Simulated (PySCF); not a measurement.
Labels have come off several samples. The candidates:

A. `InChI=1S/C4H12O2Si3/c5-3-4(7,8)9-2-1-6-3/h1-2,9H2,7-8H3`
B. SMILES C/C(=C\C=O)[SiH2]O[SiH2][SiH3]
C. `InChI=1S/C4H12O2Si3/c1-4-9(7,5-2)6-8-3/h1H,8H2,2-3,7H3/t9-/m1/s1`

Spectrum 1. 1H NMR (500 MHz, computed): δ 4.61 (m, 2H), 4.41 (m, 2H), 4.25 (s, 6H), 1.14 (m, 2H). 13C{1H} NMR (computed): δ 185.9 (C), 67.0 (CH2), 10.8 (CH2), 7.6 (C).

Spectrum 2. 1H NMR (500 MHz, computed): δ 5.31 (m, 1H), 5.16 (m, 1H), 3.84 (s, 3H), 3.28 (s, 3H), 1.94 (s, 1H), 0.27 (m, 3H). 13C{1H} NMR (computed): δ 100.0 (CH), 91.1 (C), 50.4 (CH3), 0.6 (CH3).

Spectrum 3. 1H NMR (500 MHz, computed): δ 10.23 (d, 1H), 6.80 (d, 1H), 5.84 (q, 2H), 5.16 (s, 2H), 3.52 (t, 3H), 2.41 (s, 3H). 13C{1H} NMR (computed): δ 193.6 (CH), 175.2 (C), 139.2 (CH), 22.3 (CH3).

PySCF calculation with GFN2-xTB structure and shieldings: GIAO PBE0/pcSseg-1; fast rotation and ring inversion assumed for equivalent nuclei, one conformer, non-relativistic Hamiltonian, in vacuum.

Referencing at the same level of theory: TMS for 1H (σ = 31.72 ppm), 13C (σ = 186.93 ppm). Where no couplings were computed, multiplicities follow the n + 1 count of equivalent neighbours, and m marks all less simple cases (inequivalent or close neighbours, rings, F or P nearby). Shifts are as computed. Against solution values, carbons near 30 ppm lie about +3 ppm off and those near 130 ppm about +5 ppm. Of 1309 compounds with measured shifts, 239 miss one by over three times the rms of a fit or turn the order of signals round; such compounds aren't used in these exercises.

Match each spectrum to its structure.

Results:

1–A, 2–C, 3–B.

- Spectrum 1 (A): 4 13C signals; δC 185.9 is an ester carbonyl carbon; δC 67.0 is an sp3 CH2 bonded to O.
- Spectrum 2 (C): 4 13C signals; δC 100.0 is a terminal alkyne carbon; δC 91.1 is an alkyne carbon.
- Spectrum 3 (B): 4 13C signals; δC 193.6 is an aldehyde carbonyl carbon; δC 175.2 is a β carbon of a C=C–C=O unit.

Time and hardware: 3 timed runs behind this (PBE0/pcSseg-1 NMR shielding; inputs of 21 atoms) took 99 s to 2.1 min of wall time each, on one thread of Arm Neoverse N1. The hosts were shared with other jobs.
